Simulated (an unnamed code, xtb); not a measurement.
One start, two levels: HfH(OH)3, start shape: square planar, trans H/O, O/O.

```xyz
8

Hf     0.0130     0.3643    -0.1926
H     -0.0961     1.8851    -1.5884
O     -2.2834     0.7810     0.4408
H     -2.9444     0.2758    -0.0579
O      0.1406    -1.4147     1.4404
H     -0.1094    -2.2922     1.1111
O      2.3094    -0.0523    -0.8260
H      2.9704     0.4529    -0.3272
```
Charge 0, spin multiplicity 1.

With GFN2-xTB as run in xtb 6.7.1 the first stationary point (minimum) lies 84.4 kcal/mol below the start; the intended bonds are there, in a shape that is four-coordinate with largest angles of 117° and 117°; point group C3.

Q: What does PBE0/def2-TZVP with def2 ECPs, restricted in the unnamed code give from the same start?

A: The same connectivity: the first stationary point (minimum) lies 170.1 kcal/mol below the start; the intended bonds are there, in a shape that is tetrahedral; point group C3.
Distances (Å): Hf1–H2 1.862, Hf1–O3 1.921, Hf1–O5 1.921, Hf1–O7 1.921, O3–H4 0.951, O5–H6 0.951, O7–H8 0.951; angles (°): H2–Hf1–O3 105.3, H2–Hf1–O5 105.3, H2–Hf1–O7 105.3, O3–Hf1–O5 113.3, O3–Hf1–O7 113.3, O5–Hf1–O7 113.3, Hf1–O3–H4 162.3, Hf1–O5–H6 162.3, Hf1–O7–H8 162.2. Spin–orbit coupling is left out, which matters for heavy atoms. Bonds are judged by distance (1.2 times the sum of covalent radii, 1.32 for bridging hydrogen, 1.5 where pieces are held stiffly; atoms across a flat four-ring of two O, N, S or halogen bridges, and doubly bridged s-block atoms, are not joined).
